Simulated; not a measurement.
Species: Cf. Configuration: [Rn] 5f10 7s2 (the NIST ground configuration).

Method: scalar-relativistic Kohn-Sham, r2SCAN, spin-polarised, spherical densities, finite nucleus; open shells are filled with parallel spins first (spin-orbit coupling, left out, can overturn this in heavy ions); meta-GGA in the generalised Kohn-Sham scheme; Fermi nuclear charge, rms radius 5.84 fm (estimated from 0.836 A^(1/3) + 0.57 fm); hard spherical wall at 15 bohr; computed with a radial shooting solver on a logarithmic mesh with Libxc functionals.

Energy parts (eV):
| part | energy |
|---|---|
| total | -895715.86 |
| kinetic | 1082826.97 |
| electron-nucleus | -2294607.13 |
| Hartree | 330491.21 |
| exchange-correlation | -14426.91 |

Orbitals (lengths in bohr, moments of r in powers of bohr; r(max) is where P^2 peaks):
orbital	occ.	eigenvalue (eV)	r(max)
1s up	1	-135632.2	0.007210
1s down	1	-135632.2	0.007210
2s up	1	-26033.12	0.04368
2s down	1	-26033.12	0.04368
2p up	3	-21115.86	0.03806
2p down	3	-21115.85	0.03806
3s up	1	-6720.282	0.1241
3s down	1	-6719.539	0.1241
3p up	3	-5371.151	0.1285
3p down	3	-5370.363	0.1285
3d up	5	-4308.543	0.1055
3d down	5	-4307.941	0.1055
4s up	1	-1782.245	0.2757
4s down	1	-1781.909	0.2757
4p up	3	-1341.338	0.2975
4p down	3	-1341.137	0.2975
4d up	5	-934.6318	0.3001
4d down	5	-934.3710	0.3002
4f up	7	-518.9036	0.2581
4f down	7	-518.3051	0.2582
5s up	1	-407.3756	0.5653
5s down	1	-405.3609	0.5644
5p up	3	-268.1865	0.6307
5p down	3	-265.3838	0.6294
5d up	5	-130.4882	0.7043
5d down	5	-127.1401	0.7025
5f up	7	-5.4416	0.8687
5f down	3	-2.4286	0.8706
6s up	1	-58.6201	1.189
6s down	1	-56.0336	1.195
6p up	3	-25.7995	1.440
6p down	3	-24.1578	1.453
6d up	0	-0.7506	2.311
6d down	0	-0.3894	2.497
6f up	0	4.3296	7.511
6f down	0	4.0588	7.751
7s up	1	-4.1431	3.330
7s down	1	-3.9510	3.425
7p up	0	-0.6184	4.651
7p down	0	-0.6186	4.826

The highest occupied level is 5f down at -2.429 eV. The spin density at the nucleus is 7.1 e/bohr^3 (1s 0.1, 2s -1.4, 3s -26.7, 4s 34.6, 5s -101.7, 6s 86.1, 7s 16.2).

The run behind this took 0.48 s of wall time on one thread (processor not recorded).
